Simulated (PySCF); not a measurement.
Isomers of C2H6BN. Gas-phase values, no solvent. One relaxed conformer stands for each flexible species; it need not be the lowest. Strings in code marks are SMILES.

Quantity: vertical ionisation energy (energy after one electron is removed minus that of the parent at the parent's geometry), in eV.

Level 1: B3LYP/6-31G* // B3LYP-D3(BJ)/def2-TZVP (PySCF)
Level 2: PBE/6-31G* // B3LYP-D3(BJ)/def2-TZVP (PySCF)
Level 3: SVWN5/6-31G* // B3LYP-D3(BJ)/def2-TZVP (PySCF)
Level 4: minus the HOMO energy of B3LYP-D3(BJ)/def2-TZVP (PySCF)

```
species         level 1  level 2  level 3  level 4
--------------  -------  -------  -------  -------
`N[C@@H]1BC1`      8.63     8.33      ___      ___
`[H]/N=C\CB`       9.70      ___      ___     7.31
`[H]/B=C(\C)N`     7.13     7.02     7.19      ___
`C=BNC`             ___     7.86     8.13     5.67
`[H]/B=C/NC`       7.13     7.04     7.21     5.03
`[H]/N=C(\B)C`     9.41     9.26     9.42     7.14
`B=NCC`             ___     9.71     9.86     7.47
```

Q: Fill in the missing entries.

A: 
- `N[C@@H]1BC1`, level 3: 8.44
- `N[C@@H]1BC1`, level 4: 6.44
- `[H]/N=C\CB`, level 2: 9.43
- `[H]/N=C\CB`, level 3: 9.54
- `[H]/B=C(\C)N`, level 4: 4.99
- `C=BNC`, level 1: 7.84
- `B=NCC`, level 1: 9.85
